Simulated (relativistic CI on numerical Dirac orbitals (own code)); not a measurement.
# Electric-dipole lines of Mt79+

These numbers are calculated, not measured: Dirac-Coulomb-Breit CI, separate exchange-only KLI orbitals for each configuration, model QED (radiative potential, 1s self-energy scaled to tabulated hydrogen-like ionisation energies), unscaled Slater integrals (own radial code, finite nucleus).

CI space (outside the closed core [Ar]): 3d¹⁰4s², 3d¹⁰4s4p, 3d¹⁰4p², 3d¹⁰4s4d, 3d¹⁰4s4f, 3d¹⁰4d², 3d¹⁰4f², 3d¹⁰4p4d, 3d¹⁰4p4f, 3d¹⁰4d4f, 3d¹⁰4s5s, 3d¹⁰4s5p, 3d¹⁰4s5d, 3d¹⁰4s5f, 3d¹⁰4s5g, 3d¹⁰4s6s, 3d⁹4s²4p, 3d¹⁰4s6p, 3d¹⁰4s6d, 3d¹⁰4s6f, 3d⁹4s²4d, 3d¹⁰4s7s, 3d⁹4s²4f, 3d⁹4s²5s, 3d⁹4s²5p, 3d⁹4s²5d. Double excitations out of closed p, d and f shells are left out; levels of such configurations are missing from the list, as are those of other unlisted configurations, and high levels can miss mixing partners. These lack a partner that the ground configuration has and come out too high: 3d⁹4s²4p, 3d⁹4s²4d, 3d⁹4s²4f, 3d⁹4s²5s, 3d⁹4s²5p.

```csv
λ vac (Å),Lower,Upper,A (s⁻¹),gf,Branching (%)
2.0942,3d¹⁰4s² ¹S0 [1],3d⁹4s²4f ¹P°1 [164],2.21e+15,4.35e+00,99.6
2.2291,3d¹⁰4s² ¹S0 [1],3d⁹4s²4f ¹P°1 [156],1.88e+15,4.20e+00,99.6
4.6350,3d¹⁰4s4p ³P°2 [5],3d¹⁰4s5d ³D3 [93],5.43e+13,1.22e+00,89.9
4.9284,3d¹⁰4s4d ³D1 [9],3d¹⁰4s5f ³F°2 [95],9.25e+13,1.68e+00,82.7
4.9468,3d¹⁰4s4d ³D2 [10],3d¹⁰4s5f ³F°3 [96],9.75e+13,2.50e+00,87.3
5.1875,3d¹⁰4s4d ³D3 [11],3d¹⁰4s5f ³F°4 [97],1.12e+14,4.06e+00,99.2
5.2170,3d¹⁰4s4d ¹D2 [12],3d¹⁰4s5f ¹F°3 [98],1.05e+14,3.00e+00,93.8
5.7021,3d¹⁰4s4f ³F°2 [17],3d¹⁰4s5g ³G3 [101],1.84e+14,6.27e+00,91.5
5.7053,3d¹⁰4s4f ³F°3 [18],3d¹⁰4s5g ³G4 [102],1.91e+14,8.40e+00,94.5
5.7972,3d¹⁰4s4f ³F°4 [19],3d¹⁰4s5g ³G5 [103],1.97e+14,1.09e+01,99.7
5.8113,3d¹⁰4s4f ¹F°3 [20],3d¹⁰4s5g ¹G4 [104],1.89e+14,8.60e+00,95.5
6.2991,3d¹⁰4s4p ³P°2 [5],3d¹⁰4s5s ³S1 [52],6.68e+13,1.19e+00,64.7
11.044,3d¹⁰4p4d ³F°2 [13],3d¹⁰4d² ³F2 [35],2.29e+13,2.09e+00,50.3
11.082,3d¹⁰4s4p ³P°0 [2],3d¹⁰4s4d ³D1 [9],1.56e+13,8.59e-01,66.7
11.130,3d¹⁰4s4p ³P°1 [3],3d¹⁰4s4d ³D2 [10],3.08e+13,2.86e+00,99.8
11.143,3d¹⁰4p² ¹D2 [8],3d¹⁰4p4d ³F°3 [30],1.46e+13,1.90e+00,35.0
11.152,3d¹⁰4p² ³P0 [4],3d¹⁰4p4d ³D°1 [14],3.05e+13,1.71e+00,99.1
11.219,3d¹⁰4p4f ³G4 [24],3d¹⁰4d4f ³H°5 [62],2.07e+13,4.31e+00,97.3
11.230,3d¹⁰4p² ¹D2 [8],3d¹⁰4p4d ³D°2 [27],1.54e+13,1.45e+00,36.5
11.307,3d¹⁰4p4f ³G3 [21],3d¹⁰4d4f ³H°4 [54],2.19e+13,3.77e+00,99.4
11.324,3d¹⁰4p4d ³F°3 [16],3d¹⁰4d² ¹G4 [38],1.41e+13,2.43e+00,67.4
11.364,3d¹⁰4p4d ³D°1 [14],3d¹⁰4d² ³F2 [35],2.24e+13,2.16e+00,49.2
11.857,3d¹⁰4s4p ³P°2 [5],3d¹⁰4p² ³P2 [25],1.93e+13,2.04e+00,49.9
11.960,3d¹⁰4s² ¹S0 [1],3d¹⁰4s4p ¹P°1 [6],2.61e+13,1.68e+00,100.0
12.039,3d¹⁰4s4p ³P°1 [3],3d¹⁰4p² ¹D2 [8],1.13e+13,1.23e+00,98.9
12.054,3d¹⁰4s4d ³D2 [10],3d¹⁰4p4d ³F°3 [30],2.68e+13,4.09e+00,64.2
12.070,3d¹⁰4s4f ³F°4 [19],3d¹⁰4p4f ³G5 [45],1.78e+13,4.29e+00,96.0
12.184,3d¹⁰4s4d ³D3 [11],3d¹⁰4p4d ³F°4 [31],1.90e+13,3.80e+00,99.9
12.185,3d¹⁰4s4p ¹P°1 [6],3d¹⁰4p² ³P2 [25],1.94e+13,2.16e+00,50.1
28.097,3d¹⁰4s4p ³P°2 [5],3d¹⁰4s4d ³D3 [11],1.95e+12,1.62e+00,100.0
```

Terms are leading LS components. Brackets give the number of a level in order of energy, since labels repeat. The list gives strong lines, with weight on those to low levels, without lines whose two gauges differ by over a factor of 2.5, among the lowest 187 of 202 levels, so that lines to higher ones, which can be the strongest, are missing. Levels whose partners in the same complex of configurations lie outside the list can be far off, and so can their lines. Rates are taken at the computed energies, electric ones in the length gauge.

At this charge energies of transitions that change n are usually good to better than 1 %, and those within a shell (Δn = 0) to a few per cent.

(1) From the table, what is the radiative lifetime of 3d¹⁰4d² ³F2?

Results:

(1) The listed rates from this level add up to about 4.52e+13 s⁻¹, 100 % of its decay; with all channels τ = 2.20e-14 s.

LS names give the leading component of a level, which can be under half, so a name can repeat, a term be missing and a line seem to break the LS rules.

Time and hardware: the calculation behind this took 5.4 s of wall time on one thread of Intel Xeon Platinum 8259CL (Skylake/Cascade Lake). The host was shared with other jobs.
